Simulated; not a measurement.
# Four-centre ligand exchange

Start structure (CH₁₀N₂Si, singlet), relaxed at PBE0-D4/def2-TZVP:

Si1  (0.799, -0.630, -1.275)
C2  (1.554, -1.102, 0.368)
H3  (-0.082, -1.768, -1.699)
H4  (1.845, -0.497, -2.328)
N5  (0.019, 0.890, -1.124)
H6  (-1.350, 0.938, 2.148)
N7  (-1.937, 1.065, 1.332)
H8  (2.275, -0.351, 0.695)
H9  (2.061, -2.068, 0.301)
H10  (0.779, -1.187, 1.135)
H11  (-0.230, 1.398, -1.957)
H12  (-0.678, 1.009, -0.392)
H13  (-2.649, 0.346, 1.358)
H14  (-2.406, 1.956, 1.439)
(Å)

The step: CH₇NSi ([CH3][SiH2][NH2]) + NH₃ → SiN₂H₆ ([NH2][SiH2][NH2]) + CH₄; bonds formed: Si1–N7, C2–H6; bonds broken: Si1–C2, H6–N7. Computed with an electronic-structure code (basis: def2-TZVPP and def2-QZVPP); correlated methods freeze the cores. Extrapolation: Hartree–Fock as exp(−7.88 √X), correlation as X^−2.97. Energies below are by CCSD(T) at an estimated basis limit (MP2 extrapolated from triple and quadruple zeta, plus CCSD(T) − MP2 in triple zeta).

(1) What are the electronic barrier and the energy of the step, from the start structure to the end structure? (An estimate is asked for; the value comes from the calculation.)

T1 diagnostic: at most 0.011.

## Answers

(1) The calculation gives: Barrier 2.336 eV; step energy -0.538 eV (downhill); reverse barrier, their difference, 2.875 eV. Barrier and step energy count from the start structure, the reverse barrier from the end structure.

The saddle point: One imaginary mode of 1464i cm⁻¹.
```csv
pair,start (Å),saddle (Å),end (Å)
Si1–N7,4.14,1.91,1.71
C2–H6,3.97,1.39,1.09
Si1–C2,1.87,2.26,4.29
H6–N7,1.01,1.30,2.87
```

Zero-point energy (harmonic, PBE0-D4): ZPE is 3.158 eV at the start and 3.086 eV at the saddle, so the barrier goes from 2.336 to 2.264 eV.

Labels in which every atom is bracketed show which atoms are joined, not bond orders.

For scale, one of the runs: CCSD(T)/def2-TZVPP, 275 basis functions, launched by `dft run in.yaml --threads 8 --pin off --events-out ev --progress --plain --max-ram 19148MiB`. Time: 29 s of wall clock on 8 CPU threads of an AMD EPYC 9R45; the host was shared. Peak host memory: 7.6 GiB.
